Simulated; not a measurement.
Correlation energies from several functionals, in hartree. Species: Sb [Kr] 4d10 5s2 5p3; Hg [Hg]; Mn+ [Ar] 3d5 4s1. All-electron calculation, non-relativistic Kohn-Sham, r2SCAN, spin-polarised, spherical densities, point nucleus; meta-GGA in the generalised Kohn-Sham scheme. Program: a radial shooting solver on a logarithmic mesh with Libxc functionals. Every spin shell is full or empty, so the densities are truly spherical. Functionals are evaluated on that one density, not self-consistently.

| functional | Sb | Hg | Mn+ |
|---|---|---|---|
| PW92 | -4.8339 | -8.3229 | -1.9983 |
| VWN5 | -4.8554 | -8.3567 | -2.0084 |
| PZ | -4.8307 | -8.3297 | -1.9866 |
| Chachiyo | -4.7692 | -8.2312 | -1.9596 |
| PBE | -2.7041 | -4.9051 | -1.0155 |
| PBEsol | -3.0594 | -5.4895 | -1.1708 |
| LYP | -2.5538 | -4.3445 | -1.0400 |
| P86 | -3.0668 | -5.5126 | -1.1503 |
| PW91 | -2.9209 | -5.2599 | -1.1094 |
| AM05 | -4.5060 | -7.8417 | -1.8337 |
| TPSS | -2.7047 | -4.9037 | -1.0168 |
| revTPSS | -2.7382 | -4.9465 | -1.0349 |
| SCAN | -2.6981 | -4.9423 | -1.0187 |
| B95 | -3.2836 | -6.0738 | -1.1985 |
| Tao-Mo | -2.6106 | -4.7954 | -0.95661 |

Cost: 3 timed runs behind this needed 0.26 to 0.43 s of wall time each, on one thread (processor not recorded).
